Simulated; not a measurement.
# Energy profile

The step: CH₄AlFS ([CH3][Al]([F])[SH]) + H₂O → CH₄AlFO ([CH3][Al]([OH])[F]) + H₂S (still joined by a long Al–S bond); bonds formed: S2–H5; dative contacts that become bonds: Al1–O6; bonds broken: H5–O6; bonds weakened to dative contacts: Al1–S2 (atoms numbered as in the saddle structure below).

Al1  (-0.164, -0.133, 0.370)
S2  (1.137, 1.901, 0.062)
C3  (-1.507, -0.433, -0.989)
F4  (-0.535, -0.188, 1.992)
H5  (1.794, 0.506, 0.099)
O6  (1.485, -0.831, 0.110)
H7  (1.234, 2.059, 1.394)
H8  (-1.103, -0.278, -1.993)
H9  (-1.892, -1.456, -0.944)
H10  (-2.359, 0.241, -0.865)
H11  (1.910, -1.389, 0.764)
(Å)

Electronic energies by CCSD(T) at an estimated basis limit (MP2 extrapolated from triple and quadruple zeta, plus CCSD(T) − MP2 in triple zeta), on PBE0-D4/def2-TZVP structures; CH$_{6}$AlFOS, closed shell; no counterpoise correction. Computed with an electronic-structure code (basis: def2-TZVPP and def2-QZVPP); correlated methods freeze the cores. Extrapolation: Hartree–Fock as exp(−7.88 √X), correlation as X^−2.97.

**Question.** Give the profile in kJ/mol, counted from the separated reactants. (An estimate is asked for; the value comes from the calculation.)

**Answer.** The calculation gives:
```csv
point,kJ/mol
"separated: CH$_{4}$AlFS (linked as [CH3][Al]([F])[SH]; Al1, S2, C3, F4, H7, H8, H9, H10; singlet) + H$_{2}$O (H5, O6, H11; singlet)",0.0
start structure,-94.2
saddle,-30.8
end structure,-70.6
"separated: CH$_{4}$AlFO (linked as [CH3][Al]([OH])[F]; Al1, C3, F4, O6, H8, H9, H10, H11; singlet) + H$_{2}$S (S2, H5, H7; singlet)",-23.1
```
The saddle lies below the separated reactants: the barrier is submerged.

No T1 diagnostic of these runs exceeds 0.012.

For scale, one of the runs: CCSD(T)/def2-TZVPP, 261 basis functions, launched by `dft run in.yaml --threads 8 --pin off --events-out ev --progress --plain --max-ram 19148MiB`. Hardware: 8 CPU threads of an Intel Xeon 6975P-C, shared host. Wall time 21 s; peak host memory 6.6 GiB.
